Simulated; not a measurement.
A set of 12 reactions (group exchange), with CCSD(T)/CBS values in kJ/mol:

```tsv
reaction	ΔE
`[SH][Sn][SH]` + `O=CC(O)F` → `[F][Sn][SH]` + `O=CC(O)S`	-19.2
`BCCB` + `F[SiH2]Cl` → `BC[SiH](F)Cl` + `BC`	-67.2
`C=C(C)BC` + `[ZnH2]` → `C[BH][ZnH]` + `C=CC`	50.7
`[SiH3]O[AsH2]` + `NB1C[SiH2]1` → `NB1[SiH2]C1[AsH2]` + `O[SiH3]`	-22.6
`F[CH2][AlH][GeH3]` + `C#CC=C` → `C#[C][AlH][GeH3]` + `C=CCF`	-72.5
`O[SiH2]C[SiH](O)F` + `OCC=S` → `O[SiH](O)C[SiH](O)F` + `CC=S`	-205.6
`F[SiH2]OC[SeH]` + `[AlH2][CH2][SiH3]` → `[AlH2][CH2][SiH2][SeH]` + `CO[SiH2]F`	-142.9
`[CH3][AlH][O]C[SiH3]` + `FC1[SiH2]S1` → `CC1(F)[SiH2]S1` + `[AlH2][O]C[SiH3]`	26.9
`B[SiH2][SiH](C)F` + `COCS` → `B[SiH2]COC` + `C[SiH](F)S`	-85.3
`[CH3][Ge]([CH3])([CH3])[CH3]` + `C=N` → `[CH3][GeH]([CH3])[CH3]` + `C=NC`	48.8
`BSBC` + `C=[CH][AlH][F]` → `B[C](=C)[AlH][F]` + `CBS`	54.4
`C=N[BH][AlH][NH2]` + SiH₄ → `C=NB[SiH3]` + `[NH2][AlH2]`	-6.5
```

Calculated with an electronic-structure code (gas phase, PBE0-D4/def2-TZVP geometries, no zero-point term in ΔE). CBS: MP2 limit from def2 TZ/QZ plus the TZ coupled-cluster correction, frozen cores. This one scheme is used for every species. Functionals use def2-TZVPP. B3LYP here is the variant with VWN-RPA as its local correlation; programs differ in this. Elements past krypton have def2 core potentials. For As, Ge, Se, Sn outer-core shells are correlated without core-valence functions, which leaves a few kJ/mol of doubt a bond. Scalar relativity is left out up to krypton. Each species was taken in one conformer, which may not be the lowest. Close contacts that the SMILES don't draw, and that count in the energies: Se···Al 2.70 Å in `[AlH2][CH2][SiH2][SeH]`.

Task: Give the mean, mean absolute and largest difference (level minus CCSD(T)/CBS, kJ/mol) for: PBE-D4, PBE0-D4, B3LYP-D4, ωB97X-V, ωB97M-V, PBE, r2SCAN, PBE0, MP2/def2-TZVPP, SCS-MP2/def2-TZVPP, CCSD/def2-TZVPP, MP2/def2-QZVPP, SCS-MP2/def2-QZVPP, MP2/CBS(def2). (Best estimate.)

Result: The calculation gave: 
```tsv
level	mean	mean absolute	largest
PBE-D4	5.7	7.9	21.0
PBE0-D4	3.4	5.4	13.6
B3LYP-D4	2.6	6.4	12.9
ωB97X-V	1.3	3.9	12.4
ωB97M-V	0.9	2.8	8.4
PBE	6.0	9.3	22.4
r2SCAN	2.6	4.1	7.7
PBE0	3.6	6.3	14.9
MP2/def2-TZVPP	0.0	3.6	8.4
SCS-MP2/def2-TZVPP	0.0	2.9	6.7
CCSD/def2-TZVPP	0.6	3.5	9.5
MP2/def2-QZVPP	-0.9	4.0	8.6
SCS-MP2/def2-QZVPP	-0.9	2.6	-6.5
MP2/CBS(def2)	-1.5	4.5	-8.9
```

The largest T1 diagnostic in the set is 0.017, for `C=N[BH][AlH][NH2]` (customary mark 0.02).

CCSD(T)/CBS is a level of theory with its own doubt, and the functionals carry their triple-zeta basis error, so these figures describe this set and don't rank the functionals.

Wall-clock times of runs on species here (3 to 17 atoms): PBE-D4/def2-TZVPP single point (48 runs), 0.55 to 5 s each on 2 to 4 threads, plus one NVIDIA H100 GPU for 3 of the runs; wB97X-V/def2-TZVPP single point (48 runs), 1.3 to 14 s each on 2 to 4 threads, plus one NVIDIA H100 GPU for 3 of the runs; MP2/def2-QZVPP single point (37 runs), 4.3 to 36 s each on 2 to 4 threads, plus one NVIDIA H100 GPU for 3 of the runs; PBE0-D4/def2-TZVP vibrational analysis (37 runs), 9 s to 3.7 min each on 2 to 4 threads. They ran on various AMD EPYC, Arm Neoverse and Intel Xeon processors (where recorded). Some hosts and some GPUs were shared, and the program was a development build.
